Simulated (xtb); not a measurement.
water (H$_{2}$O), singlet, at a GFN2-xTB geometry, atoms displaced at random by about 0.06 Å a coordinate; GFN2-xTB run with xtb.

This input is right and runs as meant.

xtb was given this input:
```
$ xtb mol.xyz --gfn 2 --chrg 0 --uhf 0 --opt --json

# file mol.xyz
3

O     -0.08088192    -0.01116064     0.07411066
H      0.09337997     0.86460946    -0.49762285
H     -0.08676325    -0.93529400    -0.51316651
```

It converges to -5.07054 Eh.

Edit:
```diff
-$ xtb mol.xyz --gfn 2 --chrg 0 --uhf 0 --opt --json
+$ xtb mol.xyz --gfn 3 --chrg 0 --uhf 0 --opt --json
```

Question: What happens when this is run?

Answer: --gfn 3 names no method. The program accepts it and gives the same energy as the correct input, -5.07054 Eh, so here the slip does no harm.

Edit:
```diff
-$ xtb mol.xyz --gfn 2 --chrg 0 --uhf 0 --opt --json
+$ xtb mol.xyz --gfn 2 --chrg 0 --uhf 0 --opt --alpb bnzene --json
```

Question: What happens when this is run?

Answer: The solvent name is misspelt. The program stops before any SCF cycle: `-1- solv_model_loadInternalParam: solvent: 'bnzene' is not parametrized`.

Edit:
```diff
-$ xtb mol.xyz --gfn 2 --chrg 0 --uhf 0 --opt --json
+$ xtb mol.xyz --gfn 2 --chrg 0 --uhf 0 --opt --charge=0 --json
```

Question: What does the program do after this edit?

Answer: An option is misspelt. The program ignores the option; the run is otherwise unchanged.
